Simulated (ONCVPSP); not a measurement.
# Building the ONCV potential for lead (PBE, fully relativistic).

ONCVPSP 4.0.1 was run on this input:

```
# ATOM AND REFERENCE CONFIGURATION
# atsym  z   nc   nv     iexc    psfile
  Pb 82.00   11    4        4      upf
#
#   n    l    f
    1    0    2.00
    2    0    2.00
    2    1    6.00
    3    0    2.00
    3    1    6.00
    3    2   10.00
    4    0    2.00
    4    1    6.00
    4    2   10.00
    4    3   14.00
    5    0    2.00
    5    1    6.00
    5    2   10.00
    6    0    2.00
    6    1    1.00
#
# PSEUDOPOTENTIAL AND OPTIMIZATION
# lmax
    3
#
#   l,   rc,      ep,       ncon, nbas, qcut
    0    1.55    0.00    5    8    3.80
    1    1.55    0.00    4    7    9.60
    2    1.90    0.00    4    9    6.90
    3    1.75    0.34    4    8    6.80
#
# LOCAL POTENTIAL
# lloc, lpopt,  rc(5),   dvloc0
    0    5    1.55    0.00
#
# VANDERBILT-KLEINMAN-BYLANDER PROJECTORs
# l, nproj, debl
    0    0    0.30
    1    2    3.80
    2    2    2.50
    3    3    0.30
#
# MODEL CORE CHARGE
# icmod, fcfact, rcfact
    0    0.00    0.00
#
# LOG DERIVATIVE ANALYSIS
# epsh1, epsh2, depsh
   -5.00    5.00    0.04
#
# OUTPUT GRID
# rlmax, drl
    6.00    0.01
#
# TEST CONFIGURATIONS
# ncnf
    4
# nvcnf
#   n    l    f
    4
    5    1    6.00
    5    2   10.00
    6    0    2.00
    6    1    2.00
#
    4
    5    1    6.00
    5    2   10.00
    6    0    2.00
    6    1    0.00
#
    4
    5    1    6.00
    5    2   10.00
    6    0    1.00
    6    1    0.00
#
    4
    5    1    6.00
    5    2    9.00
    6    0    2.00
    6    1    2.00
#
```

Command:

```bash
oncvpspr.x < Pb.dat > Pb.out
```

The program printed (shortened: citation, most of the input echo, consistency checks and plot data are left out):

```
ONCVPSP  (Optimized Norm-Conservinng Vanderbilt PSeudopotential)
relativistic version 4.0.1

#   n    l    f        energy (Ha)
    1    0    2.00    -3.2335447D+03
    2    0    2.00    -5.7806557D+02
    2    1    6.00    -4.7458155D+02    -5.5506112D+02
    3    0    2.00    -1.3896021D+02
    3    1    6.00    -1.1064066D+02    -1.2859757D+02
    3    2   10.00    -8.9824551D+01    -9.3644702D+01
    4    0    2.00    -3.1677659D+01
    4    1    6.00    -2.2799874D+01    -2.7195241D+01
    4    2   10.00    -1.4689292D+01    -1.5509403D+01
    4    3   14.00    -5.0681499D+00    -5.2530228D+00
    5    0    2.00    -5.5644248D+00
    5    1    6.00    -3.2159363D+00    -4.0368127D+00
    5    2   10.00    -1.0204389D+00    -1.1157137D+00
    6    0    2.00    -7.0535193D-01
    6    1    1.00    -3.4451529D-01    -4.1253901D-01

Reference configufation results
  iterations    20
  all-electron total energy (Ha)   -2.09283180D+04

Begin loop to  construct optimized pseudo wave functions
and semi-local pseudopoentials for all angular momenta

Calculating optimized projector #   1

 for l=   0

    Fraction of norm inside rc  0.155546
    Optimizing pswf for qcut=   3.80 a_B^-1,  ecut=   7.22 Ha

optimize: ERROR ps0norm > uunorm, code will stop
```

The run stopped because the continuity conditions at rc already need more norm inside rc than the all-electron wave has, so norm conservation cannot be met.

The run took about 0.4 s on one core of a shared server CPU.
